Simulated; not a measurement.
`[SiH3]B1CN1` + `[AlH2][NH][SiH3]` → `[AlH2][N]([SiH3])[SiH3]` + `B1CN1`  (cleavage of the Si–B bond)

Computed with an electronic-structure code on PBE0-D4/def2-TZVP structures; ΔE is electronic, products minus reactants. CCSD(T)/CBS is the MP2 limit (def2-TZVPP, def2-QZVPP) plus CCSD(T) − MP2 in def2-TZVPP, frozen cores. This one scheme is used for every species.

| species | HF/def2-QZVPP energy (Eh) |
| --- | --- |
| `[SiH3]B1CN1` | -409.45871 |
| `[AlH2][NH][SiH3]` | -588.90626 |
| `[AlH2][N]([SiH3])[SiH3]` | -879.04393 |
| `B1CN1` | -119.34368 |

Task: Work out ΔE.

Result: ΔE = (-879.04393) + (-119.34368) − (-409.45871) − (-588.90626) = -0.02264 Eh = -59.4 kJ/mol. CCSD(T)/CBS gives -54.9 kJ/mol.

Largest T1 diagnostic among the species: 0.014.

From PBE to PBE0 (25 % exact exchange), in def2-TZVPP and without D4, ΔE moves by −6.4 kJ/mol. Leaving LDA and LC-ωPBE aside and taking each functional with its dispersion term where it has one, the values, not all of them listed here, spread over 21.0 kJ/mol, from BHLYP-D4 to PBE-D4. LDA lies −7.4 kJ/mol from PBE without D4. At CCSD(T), def2-SVP lies +9.6 kJ/mol from the extrapolated value and def2-TZVPP +2.2 kJ/mol.

Wall-clock times of runs on species here (7 to 12 atoms): CCSD(T)/def2-SVP single point (4 runs), 0.65 to 3.4 s each on 2 to 4 threads; CCSD(T)/def2-QZVPP single point, 8.6 min on 2 threads. They ran on various Arm Neoverse and Intel Xeon processors. The hosts were shared, and the program was a development build.
